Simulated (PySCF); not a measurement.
Match the calculated data to a structure.

All candidates are C7H9ClSSi.

| technique | computed result |
| --- | --- |
| 1H NMR | chemical shifts (computed TMS as zero) by class: 7.59 (1 H), 7.44 (1 H), 7.36 (1 H), 5.83 (1 H), 4.99 (1 H), 4.81 (2 H), 1.76 (2 H) ppm [GIAO PBE0/pcSseg-1] |
| Rotational structure | rotational constants A, B, C: 1.031, 0.621, 0.455 GHz [GFN2-xTB] |
| Dipole | 1.20 D [PBE0/pcSseg-1] |
| NMR, other nuclei | isotropic shieldings of nuclei other than C and H, by class: 398 (1 Si), 247 (1 S), 749 (1 Cl) ppm [GIAO PBE0/pcSseg-1] |
| 13C NMR | chemical shifts (computed TMS as zero) by class: 144.9 (1 C), 141.8 (1 C), 139.4 (1 C), 135.6 (1 C), 132.3 (1 C), 129.5 (1 C), 22.3 (1 C) ppm [GIAO PBE0/pcSseg-1] |

The electronic properties come from PySCF, for the isolated species, density fitting. Levels stand in brackets. The structure is a single GFN2-xTB conformer in the gas phase; no vibrational or solvent corrections. Each NMR value is the plain mean over a class of atoms that symmetry, rotation or inversion makes alike.

Question: Which candidate is it?
A. `CC(=S)C1=C[Si@H](Cl)C=CC1`
B. `Cl/C=C/C[SiH2]c1cccs1`
C. `C#C[Si@@H](Cl)S/C=C\C(=C)C`

Answer: B. It is `Cl/C=C/C[SiH2]c1cccs1`. Numbering: `[Cl:1]/[CH:2]=[CH:3]/[CH2:4][SiH2:5][c:6]1[cH:7][cH:8][cH:9][s:10]1`. Its formula, C7H9ClSSi, gives 4 degrees of unsaturation: 1 ring and 3 π bonds in the structure found (Kekulé form). 7 carbons fall into 7 classes; from least to most shielded: aromatic CH carbon [C7] (144.9 ppm), aromatic CH next to a ring sulfur [C9] (141.8 ppm), substituted aromatic carbon [C6] (139.4 ppm), alkene CH carbon [C3] (135.6 ppm), aromatic CH carbon [C8] (132.3 ppm), vinylic C–Cl carbon [C2] (129.5 ppm), chain sp3 carbon bound to silicon [C4] (22.3 ppm). Hydrogen classes from least to most shielded: 1 H on an aromatic CH next to a ring sulfur, C9 (7.59 ppm), 1 H on an aromatic CH carbon, C7 (7.44 ppm), 1 H on an aromatic CH carbon, C8 (7.36 ppm), 1 H on an alkene CH carbon, C3 (5.83 ppm), 1 H on a vinylic C–Cl carbon, C2 (4.99 ppm), 2 H on an SiH2 silicon, Si5 (4.81 ppm), 2 H on an sp3 carbon bound to silicon, C4 (1.76 ppm). The other shieldings belong to: 398 ppm, SiH2 silicon [Si5]; 247 ppm, thiophene-type sulfur [S10]; 749 ppm, vinyl chlorine [Cl1]. The optimised geometry has point group C1 and is an asymmetric top.

The others, at the same levels:
- `C#C[Si@@H](Cl)S/C=C\C(=C)C` fails: its computed 13C shifts are 151.2 (1 C), 138.9 (1 C), 125.8 (1 C), 122.1 (1 C), 104.8 (1 C), 87.6 (1 C), 25.6 (1 C) ppm, 1H shifts are 6.53 (1 H), 5.86 (1 H), 5.77 (1 H), 5.30 (1 H), 5.17 (1 H), 2.41 (3 H), 2.24 (1 H) ppm and rotational constant A is 1.662 GHz (against 1.031 GHz).
- `CC(=S)C1=C[Si@H](Cl)C=CC1` fails: its computed 13C shifts are 259.3 (1 C), 159.9 (1 C), 159.5 (1 C), 135.0 (1 C), 128.2 (1 C), 39.4 (1 C), 38.6 (1 C) ppm, 1H shifts are 7.41 (1 H), 7.20 (1 H), 6.24 (1 H), 5.65 (1 H), 4.39 (1 H), 3.35 (3 H), 2.78 (1 H) ppm and rotational constant A is 1.719 GHz (against 1.031 GHz).

Each candidate is one conformer, not necessarily the lowest. Dipoles, sizes and rotational constants follow the conformer. The torsions of the flexible species, by atom-mapped SMILES:
- `[Cl:1]/[CH:2]=[CH:3]/[CH2:4][SiH2:5][c:6]1[cH:7][cH:8][cH:9][s:10]1`: C2–C3–C4–Si5 95°, C3–C4–Si5–C6 -56°, C4–Si5–C6–C7 97°
- `[CH:1]#[C:2][Si@@H:3]([Cl:4])[S:5]/[CH:6]=[CH:7]\[C:8](=[CH2:9])[CH3:10]`: C2–Si3–S5–C6 51°, Si3–S5–C6–C7 167°, C6–C7–C8–C9 -179°
- `[CH3:1][C:2](=[S:3])[C:4]1=[CH:5][Si@H:6]([Cl:7])[CH:8]=[CH:9][CH2:10]1`: C1–C2–C4–C5 13°

Timing: 3 timed runs behind this (PBE0/pcSseg-1 NMR shielding; inputs of 19 atoms) needed 61 to 86 s of wall time each, on one thread of various Arm Neoverse and Intel Xeon processors. The hosts were shared with other jobs, which can slow a run.
